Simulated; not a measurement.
Ideal-gas functions of CH4FInTe, SMILES `[CH3][In]([F])[TeH]` at 800 K and 1 bar, from a frequency run at PBE0-D4/def2-TZVP.

Molar mass 277.46 g/mol, point group Cs (symmetry number 1), electronic degeneracy 1, moments of inertia 104.503, 628.638, 729.965 u Å². Harmonic wavenumbers (cm⁻¹, unscaled): 28, 73, 106, 120, 195, 200, 491, 518, 567, 711, 743, 1191, 1445, 1447, 2160, 3070, 3166, 3181.

Use S(trans) = R[1.5 ln M + 2.5 ln T − 1.1517]; rotational temperatures θ = 24.2544 K / I; S(rot) = R[ln(√π/σ · √(T³/θAθBθC)) + 1.5]; for each mode x = 1.438777 ν̃/T, S = R[x/(eˣ − 1) − ln(1 − e⁻ˣ)] and H = RT x/(eˣ − 1); 1 cm⁻¹ = 0.0119627 kJ/mol; R = 8.31446 J/(mol·K).

Question: By hand: the entropy, in J/(mol·K).

Answer: Translation 199.5. Rotation: θ = 0.2321, 0.0386, 0.0332 K, giving 134.4. Vibration, mode by mode: 33.16, 25.20, 22.11, 21.08, 17.07, 16.86, 9.61, 9.20, 8.50, 6.81, 6.50, 3.41, 2.38, 2.37, 0.85, 0.22, 0.19, 0.18, in all 185.7. Electronic 0.0. Sum 519.6 J/(mol·K).

Question: By hand: H − E and G − E in kJ/mol, counted from the electronic energy.

Answer: Zero-point energy ½ × 19412 × 0.0119627 = 116.1; thermal vibration 59.8; translation, rotation and pV give 4 RT = 26.6. H − E = 202.5 kJ/mol, and G − E = 202.5 − 800 × 519.6/1000 = -213.2 kJ/mol.

Vibration gives 36 % of the entropy, 101.6 J/(mol·K) of it from the modes under 150 cm⁻¹: soft modes count most, and the harmonic formula is weakest for them.

Wall times of runs on this molecule (8 atoms): PBE0-D4/def2-TZVP relaxation, 29 s; PBE0-D4/def2-TZVP vibrational analysis, 1.9 min. They ran on 4 threads (processor not recorded). The program was a development build.
